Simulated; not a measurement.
The gradient vanishes at this geometry of [InBr2]+ (point group D∞h).

```xyz
3

In     0.0002     0.0001     0.0001
Br    -0.1531     1.8725    -1.4454
Br     0.1529    -1.8726     1.4454
```
Charge +1, spin multiplicity 1.

Question: Minimum or saddle, according to B3LYP (VWN5)/def2-TZVP with def2 ECPs, restricted as run?

Answer: Minimum. Vibrational wavenumbers (cm⁻¹): 64, 64, 222, 356.
